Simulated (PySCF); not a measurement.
Al(Cl)(Me)(SiH3) (CH₆AlClSi), SMILES [CH3][Al]([SiH3])[Cl]. Atoms are numbered in the order given.

```xyz
10

Al    -0.0327    -0.2170     0.3756
Cl     1.8335    -0.6097    -0.5804
C     -0.3925    -1.0712     2.0988
H      0.3958    -1.7948     2.3876
H     -1.3689    -1.6010     2.0825
H     -0.4649    -0.3025     2.8989
Si    -1.5276     1.3107    -0.8319
H     -2.8258     1.5416    -0.0984
H     -1.8651     0.7651    -2.1977
H     -0.8727     2.6547    -1.0364
```

Coordinates come from a PBE-D3(BJ)/def2-SVP optimisation. The structure was generated by enumeration; whether it is a known compound was not checked.

Method: PBE-D3(BJ)/def2-SVP in PySCF.

Frequencies are harmonic and unscaled.

A small imaginary wavenumber (i) marks a very flat motion, where grid noise or a shallow saddle decides the sign.

| mode | ν (cm⁻¹) | IR (km/mol) | moving atoms (share of kinetic energy) |
|---|---|---|---|
| 1 | 14i | 0.0 | H 97 % |
| 2 | 26 | 0.0 | H 96 % |
| 3 | 94 | 3.3 | Cl 28 %, Si 23 %, H 19 %, Al 16 %, C 13 % |
| 4 | 148 | 6.9 | C 28 %, H 24 %, Cl 20 %, Si 15 %, Al 13 % |
| 5 | 149 | 9.9 | Al 53 %, H 26 %, C 10 % |
| 6 | 338 | 5.2 | Si 41 %, Al 17 %, Cl 17 %, C 16 %, H 10 % |
| 7 | 403 | 4.1 | H 86 %, Si 9 % |
| 8 | 434 | 10.1 | H 82 %, Si 12 % |
| 9 | 502 | 56.5 | Al 47 %, Cl 30 %, H 13 % |
| 10 | 609 | 22.6 | H 75 %, C 17 % |
| 11 | 655 | 66.3 | Al 46 %, C 34 %, H 17 % |
| 12 | 675 | 148.1 | H 66 %, C 21 %, Al 12 % |
| 13 | 820 | 143.3 | H 90 %, Si 9 % |
| 14 | 897 | 34.2 | H 98 % |
| 15 | 902 | 30.9 | H 98 % |
| 16 | 1158 | 17.7 | H 79 %, C 20 % |
| 17 | 1368 | 1.2 | H 96 % |
| 18 | 1370 | 5.7 | H 95 % |
| 19 | 2133 | 51.7 | H 99 % |
| 20 | 2146 | 69.8 | H 96 % |
| 21 | 2148 | 84.0 | H 96 % |
| 22 | 2962 | 0.9 | H 97 % |
| 23 | 3051 | 1.8 | H 91 %, C 9 % |
| 24 | 3082 | 1.7 | H 91 %, C 9 % |
